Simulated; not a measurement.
`BC(F)OC` + NH₃ → `COC(N)F` + BH₃  (substitution at a C–B bond)

Calculated with an electronic-structure code (gas phase, PBE0-D4/def2-TZVP geometries, no zero-point term in ΔE). CCSD(T)/CBS adds triple-zeta CCSD(T) − MP2 to the extrapolated MP2 energy (def2 sets, frozen cores). This one scheme is used for every species. DFT in def2-TZVPP. Each species was taken in one conformer, which may not be the lowest.

| level | ΔE (kcal/mol) |
| --- | --- |
| revPBE | 3.5 |
| PBE0 | 2.0 |

(1) What does CCSD(T)/CBS give? (Estimate.)

Largest T1 diagnostic among the species: 0.012.

## Answers

(1) Computed: +2.6 kcal/mol. The listed levels differ from it by 0.9, -0.6 kcal/mol.

At CCSD(T), def2-SVP lies −4.1 kcal/mol from the extrapolated value and def2-TZVPP −0.9 kcal/mol. From PBE to PBE0 (25 % exact exchange), in def2-TZVPP and without D4, ΔE moves by −1.0 kcal/mol. In def2-TZVPP, CCSD(T) changes the Hartree–Fock value by +2.1 kcal/mol (the triples alone add +0.0 kcal/mol) and MP2 changes it by +2.0 kcal/mol.

CCSD(T)/CBS has its own doubt, a few kJ/mol and more with outer-core shells, so smaller differences from it don't rank the levels.

Wall times of runs on species here (4 to 11 atoms): PBE0-D4/def2-TZVPP single point (4 runs), 0.45 to 2.1 s each; PBE0-D4/def2-TZVP vibrational analysis (4 runs), 3.5 s to 1.8 min each. They ran on 2 to 4 threads of various AMD EPYC, Arm Neoverse and Intel Xeon processors (where recorded). Some hosts were shared, and the program was a development build.
